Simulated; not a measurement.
Compare A (`O[SiH](O)C[SiH](O)Cl`) with its isomer B (`CO[Si@@H](O)[Si@@H](O)Cl`).

Gas-phase electronic energies from the program, PBE0-D4/def2-TZVP geometries. CCSD(T)/CBS is the MP2 limit (def2-TZVPP, def2-QZVPP) plus CCSD(T) − MP2 in def2-TZVPP, frozen cores. Functionals use def2-TZVPP. Each species was taken in one conformer, which may not be the lowest.

A:

Z-matrix (Å, degrees):
```
Si
O 1 1.662
C 1 1.860 2 103.2
O 1 1.634 2 112.4 3 121.5
H 1 1.480 2 109.6 3 -122.3
H 2 0.959 1 117.4 3 179.6
Si 3 1.857 1 113.0 2 47.4
H 3 1.096 1 109.1 2 -72.1
H 3 1.094 1 109.1 2 170.4
H 4 0.963 1 116.2 2 -73.1
O 7 1.627 3 111.0 1 -58.3
Cl 7 2.085 3 106.4 1 62.2
H 7 1.475 3 115.2 1 178.8
H 11 0.968 7 113.0 3 35.8
```

B:

```xyz
14

C     0.1985   -1.3753   -1.7354
O     1.0795   -0.7367   -0.8359
Si    0.6853   -0.3671    0.7121
O     2.0442    0.0504    1.5219
Si   -0.6999    1.5218    0.8242
O    -1.8233    1.3061   -0.3588
Cl   -1.6204    1.5967    2.6758
H    -0.6165   -0.7080   -2.0313
H     0.7661   -1.6549   -2.6241
H    -0.2336   -2.2823   -1.2973
H     0.0140   -1.5584    1.3137
H     2.7339   -0.6079    1.6228
H    -0.0271    2.8390    0.6802
H    -2.5006    1.9766   -0.4678
```

Q: Which isomer does CCSD(T)/CBS put lower? Give the gap. (Estimate.)

A: the program gave: A, by 40.2 kcal/mol.

Q: Give E(B) − E(A) in kcal/mol with CCSD/def2-TZVPP, PBE-D4, ωB97M-V, r2SCAN-D4, MP2/def2-TZVPP, PBE0-D4, CCSD(T)/def2-TZVPP. (Best estimate.)

A: the program gave: CCSD/def2-TZVPP 39.0, PBE-D4 36.5, ωB97M-V 41.5, r2SCAN-D4 39.9, MP2/def2-TZVPP 43.0, PBE0-D4 38.1, CCSD(T)/def2-TZVPP 39.8. None reverses the order clearly.

Largest T1 diagnostic: 0.012.

The D4 term adds +2.2 kcal/mol with B3LYP and +1.1 kcal/mol with PBE0; it sums over pairs of atoms, weighted by their polarisabilities, and B3LYP, whose exchange is more repulsive, gets the larger term. In def2-TZVPP, CCSD(T) changes the Hartree–Fock value by +5.9 kcal/mol (the triples alone add +0.8 kcal/mol) and MP2 changes it by +9.1 kcal/mol.

B3LYP here is the variant with VWN-RPA as its local correlation; programs differ in this.

Wall times of runs on species here (14 atoms): r2SCAN-D4/def2-TZVPP single point (2 runs), 6 to 9.5 s each; PBE0-D4/def2-TZVPP single point (2 runs), 8.5 to 9.5 s each; PBE-D4/def2-TZVPP single point (2 runs), 8.1 to 11 s each; wB97M-V/def2-TZVPP single point (2 runs), 11 to 18 s each; CCSD(T)/def2-TZVPP single point (2 runs), 14 to 38 s each; PBE0-D4/def2-TZVP relaxation (2 runs), 72 to 84 s each. They ran on one NVIDIA H100 GPU, with 2 threads of AMD EPYC 7R13. The hosts and some GPUs were shared, so the times are rough. The program was a development build.
